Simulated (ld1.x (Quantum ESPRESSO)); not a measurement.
# PBE PAW dataset for Te, scalar-relativistic all-electron reference.

```json
{
  "Element": "Te (Z = 52)",
  "Generator": "ld1.x (Quantum ESPRESSO) 7.5",
  "Type": "PAW",
  "Functional": "PBE",
  "Relativity": "scalar-relativistic",
  "Frozen core": "[Kr] 4d10",
  "Valence charge": "6",
  "Reference configuration": "5s2 5p4",
  "Partial waves": "5s (bound): rcut 1.45, rcutus 2.00 bohr; 5s channel at 0.95 Ry: rcut 1.45, rcutus 2.00 bohr; 5p (bound): rcut 1.60, rcutus 2.00 bohr; 5p channel at 0.05 Ry: rcut 1.60, rcutus 2.00 bohr",
  "Local potential": "all-electron potential smoothed inside 1.50 bohr (lloc = -2)",
  "Core correction": "Bessel-smoothed model core inside 0.95 bohr",
  "Augmentation charge": "BESSEL, radius 1.20 bohr"
}
```

All-electron outer shells of the reference configuration (PBE, scalar-relativistic, ld1.x):

| shell | level (eV) | outermost node (bohr) | outermost maximum (bohr) |
| --- | --- | --- | --- |
| 4p | -114.41 | 0.38 | 0.74 |
| 4d | -41.65 | 0.36 | 0.81 |
| 5s | -15.11 | 0.91 | 1.80 |
| 5p | -5.95 | 1.00 | 2.17 |

Task: Does the generator finish with these settings?

Result: No. ld1.x (Quantum ESPRESSO) 7.5 stopped with "new_paw_hamiltonian: negative rho": the spherical valence density built from the smooth waves and the augmentation charge turned negative at some radius.

Run time: the calculation behind this lasted 0.2 s of wall time on one thread (processor not recorded).
